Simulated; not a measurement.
The numbers below are computed, except where a source is named.
Species: Hs4+. Configuration: [Rn] 5f14 6d4.

Code: a radial shooting solver on a logarithmic mesh with Libxc functionals. Model: Dirac Kohn-Sham, PBE, spin-unpolarised, spherical densities, finite nucleus; open shells are shared between the two j in proportion to 2j + 1; Fermi nuclear charge, rms radius 5.97 fm (estimated from 0.836 A^(1/3) + 0.57 fm).

Energy parts (Ry):
| part | energy |
|---|---|
| total | -85715.4425 |
| kinetic | 117680.7191 |
| electron-nucleus | -232731.1084 |
| Hartree | 30637.7332 |
| exchange-correlation | -1302.7863 |

Orbitals (lengths in bohr, moments of r in powers of bohr; <r^-3> diverges for s and p1/2):
orbital  occ.  eigenvalue (Ry)       <r^4>  <r^-3>      <r>  small-component weight
1s1/2       2        -12753.22   7.873e-08       -  0.01052                1.88e-01
2s1/2       2        -2547.855   9.692e-06       -  0.04319                4.59e-02
2p1/2       2        -2478.122   5.157e-06       -  0.03386                4.64e-02
2p3/2       4        -1828.984  0.00001385   64350  0.04655                3.59e-02
3s1/2       2        -677.3769   0.0003470       -   0.1139                1.61e-02
3p1/2       2        -643.6615   0.0002824       -   0.1056                1.61e-02
3p3/2       4        -488.0496   0.0005761   17180   0.1282                1.30e-02
3d3/2       4        -435.1434   0.0003495    3105   0.1095                1.29e-02
3d5/2       6        -407.3401   0.0004208    2133   0.1158                1.22e-02
4s1/2       2        -191.2167    0.006579       -   0.2447                6.19e-03
4p1/2       2        -174.9401    0.006393       -   0.2404                6.11e-03
4p3/2       4        -131.2766     0.01185    4945   0.2822                4.91e-03
4d3/2       4        -105.8411     0.01140   867.8   0.2741                4.69e-03
4d5/2       6        -98.51933     0.01329   575.7   0.2855                4.43e-03
4f5/2       6        -65.06193     0.01128   154.5   0.2655                4.08e-03
4f7/2       8        -62.94226     0.01212   140.9   0.2708                3.97e-03
5s1/2       2        -49.70617     0.09905       -   0.4882                2.28e-03
5p1/2       2        -42.60414      0.1099       -   0.4981                2.17e-03
5p3/2       4        -30.50850      0.2049    1361   0.5823                1.69e-03
5d3/2       4        -20.14535      0.2849   212.1   0.6224                1.46e-03
5d5/2       6        -18.39903      0.3370   137.6   0.6489                1.36e-03
6s1/2       2        -10.76775       1.937       -    1.026                6.27e-04
6p1/2       2         -8.36867       2.701       -    1.106                5.37e-04
5f5/2       6         -6.44848      0.9370   25.14   0.7905                9.15e-04
5f7/2       8         -6.11709       1.043   22.42   0.8105                8.76e-04
6p3/2       4         -6.08011       5.771   241.8    1.337                3.69e-04
6d3/2     1.6         -3.36276       16.89   24.30    1.712                2.18e-04
6d5/2     2.4         -3.16745       20.51   15.26    1.799                1.97e-04

The highest occupied level is 6d5/2 at -43.095 eV. The electron density at the nucleus is 2.46e+07 e/bohr^3. The density falls to 0.001 e/bohr^3 at r = 3.43 bohr. For comparison, the ionisation energy in NIST's Atomic Spectra Database is 51.2 eV (semi-empirical). In exact Kohn-Sham theory the highest level is minus the ionisation energy, but local and semilocal functionals leave it too shallow, through self-interaction and a potential that decays too fast; potentials with the right tail come closer. Summed over all electrons, <r^2> = 47.97 bohr^2, which gives a Langevin (diamagnetic) susceptibility term of -38 x 10^-6 cm^3/mol.

Beside tabulated values, note that spin-unpolarised runs miss the spin-polarisation part of the exchange energy of open shells.

Time and hardware: the run behind this took 0.27 s (wall time) on one thread (processor not recorded).
